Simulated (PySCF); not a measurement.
C2H4ClFSi2, SMILES C#C[Si@H](F)[SiH2]Cl. Atoms are numbered in the order given.

```xyz
10

C      2.8521     0.8372     0.6797
C      1.9234     0.0320     0.6661
Si     0.4711    -1.0793     0.6453
F      0.5759    -2.1006    -0.6378
Si    -1.4589     0.2448     0.3985
Cl    -1.1636     1.4847    -1.2543
H      3.6752     1.5407     0.6905
H      0.4511    -1.9139     1.8936
H     -2.6894    -0.5880     0.1701
H     -1.6613     1.0952     1.6227
```
Charge 0, spin multiplicity 1.

Geometry: PBE-D3(BJ)/def2-SVP. The structure was generated by enumeration; whether it is a known compound was not checked. Other conformers were not sampled.

These are PySCF with M06-2X/def2-TZVP values and carry that method's errors.

ESP charges are fitted to the potential on shells at 1.4 to 2.0 van der Waals radii. Atomic charges (e):

```tsv
atom	IAO	Löwdin	meta-Löwdin	ESP fit	Mulliken
C1	-0.15	-0.06	-0.12	-0.31	-0.16
C2	-0.37	-0.22	-0.33	?	-0.19
Si3	1.00	0.14	0.88	0.58	0.51
F4	-0.55	-0.03	-0.52	-0.27	-0.34
Si5	0.53	-0.08	0.44	-0.03	0.21
Cl6	-0.33	0.19	-0.30	?	-0.23
H7	0.21	0.14	0.18	0.31	0.21
H8	-0.13	-0.02	-0.09	?	-0.01
H9	-0.11	-0.03	-0.07	?	0.01
H10	-0.11	-0.03	-0.08	?	0.00
```

Q: Fill in the missing entries. (An estimate is asked for; the answer gives what the named calculation found.)

A: 
- C2, ESP fit: -0.16
- Cl6, ESP fit: -0.10
- H8, ESP fit: -0.07
- H9, ESP fit: 0.04
- H10, ESP fit: 0.02

Q: Give the Mayer and Wiberg (Löwdin basis) orders of the bonds. (An estimate is asked for; the answer gives what the named calculation found.)

A: 
```tsv
bond	Mayer	Wiberg
C1–C2	2.95	2.98
C2–Si3	0.96	1.17
Si3–F4	1.04	1.64
Si3–Si5	0.92	1.04
Si5–Cl6	1.14	1.79
C1–H7	0.91	0.92
Si3–H8	0.94	0.90
Si5–H9	0.94	0.95
Si5–H10	0.94	0.95
```
